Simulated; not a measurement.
Results of a calculation; reference values are marked as such.
Isoelectronic series with 17 electrons, each ion in its NIST ground configuration. Code: a radial shooting solver on a logarithmic mesh with Libxc functionals. Model: scalar-relativistic Kohn-Sham, PBE, spin-polarised, spherical densities, finite nucleus; open shells are filled with parallel spins first (spin-orbit coupling, left out, can overturn this in heavy ions); Fermi nuclear charge, rms radius of each element as measured or else 0.836 A^(1/3) + 0.57 fm. Total energies (hartree) and mean radii <r> (bohr):

ion    configuration  E (hartree)  3p down   3p up
Lr86+   [Ne] 3s2 3p5  -27375.7249   0.1221  0.1221
Rf87+   [Ne] 3s2 3p5  -28030.2452   0.1206  0.1206
Db88+   [Ne] 3s2 3p5  -28697.1063   0.1192  0.1191
Sg89+   [Ne] 3s2 3p5  -29376.6359   0.1177  0.1177
Bh90+   [Ne] 3s2 3p5  -30069.1787   0.1163  0.1163
Hs91+   [Ne] 3s2 3p5  -30775.3640   0.1149  0.1149
Mt92+   [Ne] 3s2 3p5  -31494.0540   0.1136  0.1135
Ds93+   [Ne] 3s2 3p5  -32227.1935   0.1122  0.1122

Run times: 8 timed runs behind this needed 0.09 to 0.1 s of wall time each (median 0.09 s), on one thread (processor not recorded).
